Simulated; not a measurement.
Results of a calculation; reference values are marked as such.
All-electron atom: Pb II in [Xe] 4f14 5d8 6s2 6p1 6d2 (not the ground configuration). Level of theory: scalar-relativistic Kohn-Sham, exchange-only LDA, spin-polarised, spherical densities, point nucleus; open shells are filled with parallel spins first (spin-orbit coupling, left out, can overturn this in heavy ions) (a radial shooting solver on a logarithmic mesh with Libxc functionals).

Normalised radial functions P(r) = r R(r), r in bohr:

| r | 5d up | 5d down | 6s up |
|---|---|---|---|
| 0.001376 | 0.0000 | 0.0000 | 0.0477 |
| 0.00191 | 0.0001 | 0.0001 | 0.0587 |
| 0.002631 | 0.0002 | 0.0002 | 0.0705 |
| 0.003652 | 0.0004 | 0.0004 | 0.0821 |
| 0.005069 | 0.0009 | 0.0009 | 0.0911 |
| 0.006981 | 0.0021 | 0.0021 | 0.0932 |
| 0.009691 | 0.0048 | 0.0049 | 0.0828 |
| 0.01335 | 0.0109 | 0.0110 | 0.0541 |
| 0.01853 | 0.0245 | 0.0246 | 0.0016 |
| 0.02551 | 0.0511 | 0.0513 | -0.0666 |
| 0.03542 | 0.1018 | 0.1022 | -0.1289 |
| 0.04877 | 0.1810 | 0.1817 | -0.1375 |
| 0.06771 | 0.2832 | 0.2843 | -0.0492 |
| 0.09324 | 0.3536 | 0.3549 | 0.1094 |
| 0.1294 | 0.2944 | 0.2954 | 0.2039 |
| 0.1782 | 0.0295 | 0.0294 | 0.0708 |
| 0.2474 | -0.3563 | -0.3578 | -0.2123 |
| 0.3435 | -0.5170 | -0.5186 | -0.2498 |
| 0.473 | -0.1866 | -0.1859 | 0.1149 |
| 0.6567 | 0.4810 | 0.4847 | 0.4357 |
| 0.9043 | 0.9599 | 0.9624 | 0.1873 |
| 1.255 | 0.9522 | 0.9518 | -0.4519 |
| 1.729 | 0.6055 | 0.6042 | -0.8206 |
| 2.4 | 0.2464 | 0.2439 | -0.6761 |
| 3.305 | 0.0625 | 0.0603 | -0.3186 |
| 4.588 | 0.0079 | 0.0074 | -0.0791 |
| 6.318 | 0.0004 | 0.0004 | -0.0095 |
| 8.771 | 0.0000 | 0.0000 | -0.0004 |
| 12.08 | 0.0000 | 0.0000 | 0.0000 |
| 16.77 | 0.0000 | 0.0000 | 0.0000 |

5d up: eigenvalue -43.174 eV, 2 radial nodes at r = 0.183, 0.522 bohr, <r> = 1.24 bohr, 90 % of the charge inside 1.85 bohr. 5d down: eigenvalue -41.213 eV, 2 radial nodes at r = 0.183, 0.522 bohr, <r> = 1.23 bohr, 90 % of the charge inside 1.84 bohr. 6s up: eigenvalue -28.236 eV, 5 radial nodes at r = 0.0187, 0.0753, 0.194, 0.436, 1.00 bohr, <r> = 2.05 bohr, 90 % of the charge inside 2.95 bohr.

Time and hardware: the calculation behind this took 0.41 s of wall time on one thread of Arm Neoverse N1. The host was shared with other jobs, which can slow a run.
